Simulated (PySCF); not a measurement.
Screening by computed properties: pick the candidate that meets the target.

All species are isolated and taken at one optimised geometry (atoms past krypton carry core potentials, spin–orbit coupling is left out). Electronic properties by PySCF.

The conformers computed, where there is a choice (atom-mapped SMILES and torsion angles):
- `[NH2:1][C:2](=[S:3])[c:4]1[cH:5][cH:6][n:7][cH:8][cH:9]1`: N1–C2–C4–C5 -151°, H–N1–C2–S3 -2°, H–N1–C2–S3 -169°
- `[O:1]=[CH:2][SiH2:3][B:4]([Cl:5])[Cl:6]`: O1–C2–Si3–B4 0°, C2–Si3–B4–Cl5 87°
- `[SiH3:1][N:2]([SiH3:3])[GeH2:4][AsH2:5]`: Si1–N2–Ge4–As5 84°, H–As5–Ge4–N2 -48°, H–As5–Ge4–N2 44°

The conformers of `C=C(C)[Si@H]1CC[SiH2]O1` aren't listed.

(1) Wanted: HOMO–LUMO gap above 4.7 eV (B3LYP/def2-SVPD) and smallest rotational constant below 0.9 GHz (PBE0-D3(BJ)/def2-SVP), at PBE0-D3(BJ)/def2-SVP geometries. Which candidate meets both?
A. `[SiH3][N]([SiH3])[GeH2][AsH2]`
B. `NC(=S)c1ccncc1`
C. `O=C[SiH2]B(Cl)Cl`
D. `[Cl][Ag]1<-[CH2]=[CH2]->1`

(2) Wanted: lowest triplet excitation (Tamm–Dancoff) below 2.5 eV (TDA B3LYP/def2-SVPD) and HOMO energy above -6.5 eV (B3LYP/def2-SVPD), at PBE0-D3(BJ)/def2-SVP geometries. Which candidate meets both?
A. `[SiH3][N]([SiH3])[GeH2][AsH2]`
B. `O=C[SiH2]B(Cl)Cl`
C. `NC(=S)c1ccncc1`
D. `[Cl][Ag]1<-[CH2]=[CH2]->1`

(3) Wanted: static isotropic polarisability below 120 au (B3LYP/def2-SVPD) and vertical ionisation energy below 8.5 eV (ΔSCF B3LYP/def2-SVPD), at PBE0-D3(BJ)/def2-SVP geometries. Which candidate meets both?
A. `CC(=C)[Si@@H]1O[SiH2]CC1`
B. `[SiH3][N]([SiH3])[GeH2][AsH2]`
C. `O=C[SiH2]B(Cl)Cl`
D. `n1ccc(C(=S)N)cc1`

(4) Wanted: dipole moment between 1 D and 3 D (B3LYP/def2-SVPD) and lowest singlet excitation below 3.6 eV (TDDFT B3LYP/def2-SVPD), at PBE0-D3(BJ)/def2-SVP geometries. Which candidate meets both?
A. `C(=S)(c1ccncc1)N`
B. `[Cl][Ag]1<-[CH2]=[CH2]->1`
C. `O=C[SiH2]B(Cl)Cl`
D. `P12P3P1P23`
E. `[SiH3][N]([SiH3])[GeH2][AsH2]`

## Answers

(1) A. Computed values:
| species | HOMO–LUMO gap | smallest rotational constant |
| --- | --- | --- |
| NC(=S)c1ccncc1 | 3.81 eV | 0.746 GHz |
| O=C[SiH2]B(Cl)Cl | 4.59 eV | 1.026 GHz |
| [Cl][Ag]1<-[CH2]=[CH2]->1 | 4.73 eV | 1.533 GHz |
| [SiH3][N]([SiH3])[GeH2][AsH2] | 6.23 eV | 0.632 GHz |

(2) C. Computed values:
```csv
species,lowest triplet excitation (Tamm–Dancoff),HOMO energy
NC(=S)c1ccncc1,2.40 eV,-6.25 eV
O=C[SiH2]B(Cl)Cl,2.61 eV,-7.12 eV
[Cl][Ag]1<-[CH2]=[CH2]->1,3.84 eV,-7.02 eV
[SiH3][N]([SiH3])[GeH2][AsH2],4.82 eV,-6.84 eV
```

(3) D. Computed values:
| species | static isotropic polarisability | vertical ionisation energy |
| --- | --- | --- |
| O=C[SiH2]B(Cl)Cl | 86.1 au | 9.46 eV |
| n1ccc(C(=S)N)cc1 | 110.2 au | 8.43 eV |
| CC(=C)[Si@@H]1O[SiH2]CC1 | 111.8 au | 9.13 eV |
| [SiH3][N]([SiH3])[GeH2][AsH2] | 127.0 au | 8.61 eV |

(4) C. Computed values:
```
                      species  dipole moment  lowest singlet excitation
                   P12P3P1P23         0.00 D                    5.20 eV
[SiH3][N]([SiH3])[GeH2][AsH2]         0.35 D                    5.46 eV
             O=C[SiH2]B(Cl)Cl         2.43 D                    3.28 eV
             C(=S)(c1ccncc1)N         3.78 D                    2.71 eV
    [Cl][Ag]1<-[CH2]=[CH2]->1         7.31 D                    3.89 eV
```

Wall-clock times: PBE0-D3(BJ)/def2-SVP geometry optimisation (4 runs, 8 to 15 atoms), 28 s to 3.6 min each; TDDFT B3LYP/def2-SVPD (6 runs, 4 to 20 atoms), 5.8 s to 7.9 min each. They ran on one thread of Arm Neoverse N1 or Arm Neoverse V2 (where recorded). This isn't a like-for-like benchmark. Some hosts were shared with other jobs.
